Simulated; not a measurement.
Ideal-gas functions of CH₄BFGe (`[F][GeH]1[BH][CH2]1`) at 600 K and 1 bar, from a frequency run at PBE0-D4/def2-TZVP.

Molar mass 118.46 g/mol, point group C1 (symmetry number 1), electronic degeneracy 1, moments of inertia 37.541, 157.044, 166.321 u Å². Harmonic wavenumbers (cm⁻¹, unscaled): 90, 189, 270, 486, 538, 596, 694, 725, 772, 841, 874, 979, 1249, 1471, 2139, 2721, 3102, 3160.

Use S(trans) = R[1.5 ln M + 2.5 ln T − 1.1517]; rotational temperatures θ = 24.2544 K / I; S(rot) = R[ln(√π/σ · √(T³/θAθBθC)) + 1.5]; for each mode x = 1.438777 ν̃/T, S = R[x/(eˣ − 1) − ln(1 − e⁻ˣ)] and H = RT x/(eˣ − 1); 1 cm⁻¹ = 0.0119627 kJ/mol; R = 8.31446 J/(mol·K).

Task: By hand: the entropy, in J/(mol·K).

Result: Translation 182.9. Rotation: θ = 0.6461, 0.1544, 0.1458 K, giving 114.6. Vibration, mode by mode: 21.08, 14.97, 12.07, 7.50, 6.75, 6.02, 4.98, 4.69, 4.29, 3.76, 3.53, 2.90, 1.74, 1.14, 0.30, 0.09, 0.04, 0.04, in all 95.9. Electronic 0.0. Sum 393.4 J/(mol·K).

Task: By hand: H − E and G − E in kJ/mol, counted from the electronic energy.

Result: Zero-point energy ½ × 20896 × 0.0119627 = 125.0; thermal vibration 30.6; translation, rotation and pV give 4 RT = 20.0. H − E = 175.6 kJ/mol, and G − E = 175.6 − 600 × 393.4/1000 = -60.4 kJ/mol.

Vibration gives 24 % of the entropy, 21.1 J/(mol·K) of it from the mode under 150 cm⁻¹: soft modes count most, and the harmonic formula is weakest for them. The sum counts one conformer and one mirror image; others add a mixing term.

Wall times of runs on this molecule (8 atoms): PBE0-D4/def2-TZVP relaxation, 30 s; PBE0-D4/def2-TZVP vibrational analysis, 1.7 min. They ran on 2 threads of Arm Neoverse V2. The hosts were shared, and the program was a development build.
